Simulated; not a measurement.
No I, configuration [Rn] 5f14 7s2 (the NIST ground configuration).

Method: scalar-relativistic Kohn-Sham, PBE, spin-polarised, spherical densities, finite nucleus; Fermi nuclear charge, rms radius 5.9 fm (estimated from 0.836 A^(1/3) + 0.57 fm); hard spherical wall at 3.5 bohr; computed with a radial shooting solver on a logarithmic mesh with Libxc functionals.

Energy parts (Ry):
part                        energy
total                  -73080.5321
kinetic                 90325.3601
electron-nucleus      -189163.8346
Hartree                 26902.3375
exchange-correlation    -1144.3951

Orbitals (lengths in bohr, moments of r in powers of bohr; r(max) is where P^2 peaks; r(90%) holds 90 % of the orbital's charge):
orbital  occ.  eigenvalue (Ry)  r(90%)   <1/r>    r(max)      <r>
1s          2        -11019.38  0.0218   149.8  0.006634  0.01161
2s          2        -2146.238  0.0765   35.39   0.04084  0.04870
2p          6        -1708.448  0.0770   27.63   0.03612  0.04691
3s          2        -558.2797   0.186   12.89    0.1166   0.1261
3p          6        -439.5112   0.199   10.75    0.1221   0.1329
3d         10        -352.5150   0.188   9.832    0.1004   0.1216
4s          2        -149.5572   0.386   5.651    0.2585   0.2703
4p          6        -110.9370   0.426   4.814    0.2815   0.2959
4d         10        -77.77790   0.450   4.337    0.2840   0.3056
4f         14        -44.67814   0.451   3.996    0.2421   0.2945
5s          2        -33.86826   0.768   2.627    0.5236   0.5457
5p          6        -21.41513   0.882   2.217    0.5885   0.6214
5d         10         -9.96600    1.04   1.863    0.6545   0.7166
6s          2         -3.92963    1.74   1.095     1.099    1.215
6p          6         -1.17979    2.24  0.8264     1.362    1.546
5f         14          0.34711    1.70   1.277    0.7865    1.047
6d          0          1.06388    2.70  0.6096     1.928    1.974
7s          2          1.21645    2.88  0.5908     2.360    2.191
7p          0          2.56417    2.97  0.6281     2.571    2.183
6f          0          3.18590    2.92  0.6146     2.442    2.186

The highest occupied level is 7s at 16.551 eV. The configuration is held as typed, so some empty levels lie below it. The pressure on the wall is 384 GPa.

Time and hardware: the run behind this took 0.31 s of wall time on one thread (processor not recorded).
